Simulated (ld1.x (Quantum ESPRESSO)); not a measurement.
LDA (PZ) ultrasoft dataset for uranium (U), scalar-relativistic all-electron reference.

```json
{"Element": "uranium (U)", "Generator": "ld1.x (Quantum ESPRESSO) 7.5", "Type": "ultrasoft", "Functional": "LDA (PZ)", "Relativity": "scalar-relativistic", "Frozen core": "[Xe] 4f14 5d10", "Valence charge": "14", "Reference configuration": "5f3 6s2 6p6 6d2 7s1 7p0", "Partial waves": "6s (bound): rcut 2.25, rcutus 2.50 bohr; 7s (bound): rcut 2.25, rcutus 2.50 bohr; 6p (bound): rcut 2.60, rcutus 2.85 bohr; 7p (bound, empty): rcut 2.60, rcutus 2.85 bohr; 6d (bound): rcut 2.35, rcutus 2.85 bohr; 6d channel at 0.8 Ry: rcut 2.35, rcutus 2.85 bohr; 5f (bound): rcut 1.00, rcutus 1.40 bohr; 5f channel at 0.15 Ry: rcut 1.00, rcutus 1.40 bohr", "Local potential": "all-electron potential smoothed inside 1.40 bohr (lloc = -1)", "Core correction": "none", "Augmentation charge": "PSQ, radius 0.80 bohr"}
```

What the tests gave:

- Ghost test: ghost state, extra bound levels that the all-electron valence spectrum of the same l lacks: s at -93.0 eV (p not tested); a true bound ghost makes a file unfit for plane-wave use (spherical-Bessel basis up to 400 Ry, 20 bohr box)
- Configuration tests: test run stopped at test 3 of 9 (negative rho)
- Lowest eigenvalue of the overlap operator: -0.28 (p channel); it is negative, so in a basis up to 400 Ry S is not positive definite and the file is unfit for use
- Density cutoff estimated by the generator: 812 Ry

Note: ghost state, extra bound levels that the all-electron valence spectrum of the same l lacks: s at -93.0 eV (p not tested). A true bound ghost makes a file unfit for plane-wave use. Its overlap operator is not positive definite in a basis up to 400 Ry (lowest eigenvalue p -0.28), so the file is unfit for use: the generalised eigenproblem breaks down once the basis is large enough, and its test numbers describe a broken file.

Generation and tests took about 2.1 s on one core of a shared server CPU.
